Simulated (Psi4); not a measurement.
F$_{3}$Sc, singlet, geometry from GFN2-xTB (such geometries of metal compounds can be far from the true shape).

Psi4 was given this input:
```
memory 2 GB

molecule {
0 1
  Sc    0.00000000   -0.00000000    0.00000000
  F    -1.49196408   -0.92465244    0.06317319
  F    -0.00096259    1.62400390   -0.66898447
  F     1.49292667   -0.69935146    0.60581128
}

set basis def2-tzvp

energy('tpss')
print_variables()
```

Q: What does this run give for the total energy, number of basis functions, nuclear repulsion energy?

A: 
The total energy comes out as -1060.6710 Eh, the number of basis functions is 138 and the nuclear repulsion energy comes out as 213.0982 Eh.
